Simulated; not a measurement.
The gradient vanishes at this geometry of SbFCl2.

```xyz
4

Sb    -0.1920     0.0000    -0.7536
F      1.6592     0.0000    -0.3517
Cl    -0.7337     1.7439     0.6701
Cl    -0.7337    -1.7439     0.6701
```
Charge 0, spin multiplicity 1.

**Question.** Is this stationary point a minimum or a saddle point for frozen-core MP2/def2-TZVP with def2 ECPs, restricted? Give the evidence from the Hessian.

**Answer.** Minimum. Harmonic wavenumbers (cm⁻¹): 130, 171, 192, 381, 395, 644.
